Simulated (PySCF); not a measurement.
The calculation used PySCF 2.14.0, delta-SCF UKS SCAN, pcX-2 on the ionised atom, pcseg-1 elsewhere, spin-free X2C. Geometries: PBE0-D3(BJ)/def2-SVP; isolated species, one conformer each. Values against the vacuum level.

**Question.** Order these sites by rising C 1s binding energy.
A. C2 in `[CH2:1]=[C:2]1[CH:3]=[C:4]1[CH3:5]`
B. C6 in `[CH3:1][CH2:2][Si@H:3]([SiH3:4])[O:5][CH3:6]`
C. C3 in `[CH3:1][CH2:2][C@H:3]([CH3:4])[S-:5]`
D. C3 in `[BH3-:1][O:2][CH2:3][CH3:4]`

**Answer.** C (285.67 eV), D (287.07 eV), A (290.75 eV), B (292.24 eV).

The highest is bonded to O and 3 H, the lowest to S, 2 C and H in a species of charge -1; the range is 6.57 eV.

1 of these hole states is spin-contaminated (⟨S²⟩ 0.86, against 0.75; counted from 0.85) and less certain. The basis sets have no added diffuse functions, a weakness for anions.

Timing: 4 timed runs behind this (inputs of 11 to 18 atoms) took 23 s to 2.7 min of wall time each, on one thread of Arm Neoverse V1 (where recorded). Some hosts were shared with other jobs.
